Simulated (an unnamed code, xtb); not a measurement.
HN3Si: 3 structures ranked

3 gas-phase structures of HN3Si, found in a search over its isomers (lower ones may exist). Each was relaxed with GFN2-xTB:

A. `N#[N+][SiH-]#N`, a singlet
B. a singlet given by its coordinates
C. `[H]/N=N\[Si]#N`, a singlet

B (Å):

```yaml
atoms:
  - { symbol: N, position_ang: [-0.5816, 0.5110, 0.0417] }
  - { symbol: N, position_ang: [0.4429, 1.2351, 0.2323] }
  - { symbol: N, position_ang: [-0.1810, -0.5606, -0.6505] }
  - { symbol: Si, position_ang: [1.2295, 0.5356, -1.1955] }
  - { symbol: H, position_ang: [-0.9141, -1.1169, -1.0781] }
```

Close contacts (Å): N1–N2 1.27, N1–N3 1.34, N2–Si4 1.77, N3–Si4 1.87, N3–H5 1.01.

Problem. Make a reasoned guess at their ranking by r2SCAN-D4/def2-SVP single-point energy.

Solution. Calculated order at r2SCAN-D4/def2-SVP: B (0.000), A (0.416), C (2.077) eV.

Energies above the lowest of each column, in eV:

```tsv
structure	GFN2-xTB	HF/STO-3G	r2SCAN-D4/def2-SVP
B	0.000	0.000	0.000
A	0.033	2.875	0.416
C	0.440	4.406	2.077
```

Every level run on B puts it lowest or level with the lowest. Some further structures that were screened fall inside this span and aren't listed. Frequencies (B3LYP-D3(BJ)/def2-SVP) were run for B alone.

Programs: unnamed code, xtb 6.7.1.

Wall times with 5 atoms in the input: unnamed code (9 runs), 0.14 to 38 s each. They ran on one thread of Arm Neoverse V1. The hosts were shared, so the times are rough. The unnamed code was a development build.
